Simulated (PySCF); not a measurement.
CH$_{3}$Se$_{2}$, charge -1, singlet, geometry from GFN2-xTB (a state made from the parent by changing its charge); DF-CAMB3LYP/cc-pVDZ in PySCF.

PySCF was given this input:
```python
from pyscf import gto, scf, dft

mol = gto.M(
    atom='''
C    -2.10139081   -0.41470336    0.07274637
Se   -0.57385722    0.81486359   -0.08153348
Se    1.15377008   -0.68584014    0.05986510
H    -2.03402673   -0.93766532    1.02503713
H    -3.01751918    0.17020105    0.02080586
H    -2.05714656   -1.13111290   -0.74559625
''',
    basis='cc-pvdz',
    charge=-1,
    verbose=4,
)

mf = dft.RKS(mol)
mf.xc = 'camb3lyp'
mf = mf.density_fit(auxbasis='def2-universal-jkfit')
mf.kernel()
```

Output, abridged:

```
PySCF version 2.14.0

[INPUT] verbose = 4
[INPUT] num. atoms = 6
[INPUT] num. electrons = 78
[INPUT] charge = -1
[INPUT] spin (= nelec alpha-beta = 2S) = 0
[INPUT] symmetry False subgroup None
[INPUT] Mole.unit = angstrom
[INPUT] Symbol           X                Y                Z      unit          X                Y                Z       unit  Magmom
[INPUT]  1 C     -2.101390810000  -0.414703360000   0.072746370000 AA   -3.971053111578  -0.783675773337   0.137470715856 Bohr   0.0
[INPUT]  2 Se    -0.573857220000   0.814863590000  -0.081533480000 AA   -1.084432980404   1.539869013980  -0.154075947183 Bohr   0.0
[INPUT]  3 Se     1.153770080000  -0.685840140000   0.059865100000 AA    2.180309461918  -1.296050029833   0.113128643420 Bohr   0.0
[INPUT]  4 H     -2.034026730000  -0.937665320000   1.025037130000 AA   -3.843753449745  -1.771930651303   1.937039443210 Bohr   0.0
[INPUT]  5 H     -3.017519180000   0.170201050000   0.020805860000 AA   -5.702284825822   0.321633370613   0.039317377186 Bohr   0.0
[INPUT]  6 H     -2.057146560000  -1.131112900000  -0.745596250000 AA   -3.887443596491  -2.137493596963  -1.408972712003 Bohr   0.0

nuclear repulsion = 400.682861723834
number of shells = 26
number of NR pGTOs = 201
number of NR cGTOs = 83
basis = cc-pvdz
ecp = {}

******** <class 'pyscf.df.df_jk.DFRKS'> ********
method = DFRKS
initial guess = minao
damping factor = 0
level_shift factor = 0
DIIS = <class 'pyscf.scf.diis.CDIIS'>
diis_start_cycle = 1
diis_space = 8
diis_damp = 0
SCF conv_tol = 1e-09
SCF conv_tol_grad = None
SCF max_cycles = 50
direct_scf = False
XC library pyscf.dft.libxc version 7.1.2
    S. Lehtola, C. Steigemann, M. J. T. Oliveira, and M. A. L. Marques,  SoftwareX 7, 1–5 (2018)
XC functionals = camb3lyp
    T. Yanai, D. P. Tew, and N. C. Handy,  Chem. Phys. Lett. 393, 51 (2004)
radial grids:
    Treutler-Ahlrichs [JCP 102, 346 (1995); DOI:10.1063/1.469408] (M4) radial grids

becke partition: Becke, JCP 88, 2547 (1988); DOI:10.1063/1.454033
pruning grids: <function nwchem_prune>
grids dens level: 3
symmetrized grids: False
atomic radii adjust function: <function treutler_atomic_radii_adjust>
small_rho_cutoff = 0
Set gradient conv threshold to 3.16228e-05
Initial guess from minao.
tot grids = 84392
******** <class 'pyscf.df.df.DF'> ********
auxbasis = def2-universal-jkfit
Create RSH-DF object <pyscf.df.df.DF object> for omega=0.33
******** <class 'pyscf.df.df.DF'> ********
auxbasis = auxmol.basis = def2-universal-jkfit
init E= -4841.52865725988
  HOMO = -0.225983521669074  LUMO = -0.0743377846774322  gap/eV = 4.12649
cycle= 1 E= -4843.18471847728  delta_E= -1.66  |g|= 0.322  |ddm|= 2.23
  HOMO = 0.0555636857427197  LUMO = 0.239462357895176  gap/eV = 5.00414
cycle= 2 E= -4843.20920571922  delta_E= -0.0245  |g|= 0.262  |ddm|= 1.08
  HOMO = -0.00662150880805079  LUMO = 0.236936793022484  gap/eV = 6.62756
cycle= 3 E= -4843.23039917889  delta_E= -0.0212  |g|= 0.0399  |ddm|= 0.435
  HOMO = -0.0137360546931853  LUMO = 0.230408653233071  gap/eV = 6.64352
cycle= 4 E= -4843.23082450726  delta_E= -0.000425  |g|= 0.0165  |ddm|= 0.0574
  HOMO = -0.0141745487002507  LUMO = 0.23146470063808  gap/eV = 6.68418
cycle= 5 E= -4843.23090721241  delta_E= -8.27e-05  |g|= 0.00345  |ddm|= 0.0234
  HOMO = -0.0141519266216767  LUMO = 0.231599205715858  gap/eV = 6.68723
cycle= 6 E= -4843.23091202912  delta_E= -4.82e-06  |g|= 0.00153  |ddm|= 0.00643
  HOMO = -0.0142019292351483  LUMO = 0.231547381740371  gap/eV = 6.68718
cycle= 7 E= -4843.23091281737  delta_E= -7.88e-07  |g|= 0.000354  |ddm|= 0.00242
  HOMO = -0.0141788222949213  LUMO = 0.231570233839877  gap/eV = 6.68717
cycle= 8 E= -4843.230912878  delta_E= -6.06e-08  |g|= 0.000108  |ddm|= 0.00082
  HOMO = -0.0141845376944234  LUMO = 0.231564530202364  gap/eV = 6.68717
cycle= 9 E= -4843.23091288587  delta_E= -7.87e-09  |g|= 1.74e-05  |ddm|= 0.000385
  HOMO = -0.0141829252328796  LUMO = 0.231566198505348  gap/eV = 6.68717
cycle= 10 E= -4843.23091288622  delta_E= -3.49e-10  |g|= 4.03e-06  |ddm|= 0.000101
  HOMO = -0.0141826498399804  LUMO = 0.231566521742277  gap/eV = 6.68718
Extra cycle  E= -4843.23091288624  delta_E= -2.36e-11  |g|= 1.86e-06  |ddm|= 1.68e-05
converged SCF energy = -4843.23091288624
```
